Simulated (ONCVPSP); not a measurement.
Building the ONCV potential for B (LDA (Perdew-Zunger), scalar-relativistic).

| Property | Result |
| --- | --- |
| Element | boron (B) |
| Generator | ONCVPSP 4.0.1 |
| Type | optimised norm-conserving Vanderbilt (ONCV) |
| Functional | LDA (Perdew-Zunger) |
| Relativity | scalar-relativistic |
| Frozen core | [He] |
| Valence charge | 3 |
| Reference configuration | 2s1.75 2p1.25 |
| Partial waves | 2s: rc 1.20 bohr, ncon 4, nbas 8, qcut 5.1 1/bohr, 2 projectors, debl 1 Ha; 2p: rc 3.90 bohr, ncon 3, nbas 6, qcut 3.4 1/bohr, 2 projectors, debl 2.1 Ha; d scattering state at 0.35 Ha: rc 3.70 bohr, ncon 4, nbas 9, qcut 3.1 1/bohr, 2 projectors, debl 3.7 Ha |
| Local potential | polynomial inside 1.10 bohr (lpopt 4, dvloc0 0 Ha) |
| Core correction | Teter function, fcfact 4, rcfact 1.2 |

All-electron outer shells of the reference configuration (LDA (Perdew-Zunger), scalar-relativistic, ld1.x):

| shell | level (eV) | outermost node (bohr) | outermost maximum (bohr) |
| --- | --- | --- | --- |
| 1s | -178.93 | – | 0.21 |
| 2s | -9.51 | 0.46 | 1.52 |
| 2p | -3.84 | – | 1.55 |

(1) Estimate the cutoffs (Ha) at which the residual kinetic energy of the hardest occupied pseudo-wave falls to 1 and 0.1 mHa per electron.

(2) Does the potential have ghost states?

(3) Which valence shell sets the plane-wave cutoff?

Results:

(1) 12 Ha and 27 Ha.

(2) Ghosts flagged at negative energy: p at -16.1 eV; no localised positive-energy state flagged. A true bound ghost makes a file unfit for plane-wave use.

(3) 2s: 12 Ha for 1 mHa per electron, against 4 Ha for 2p.

Its largest configuration-test error is +332 meV (2s2 2p0). 1 of 4 tests not solved or not reliable.

The ONCVPSP run behind this took 2.4 s (wall time) on one thread (processor not recorded).
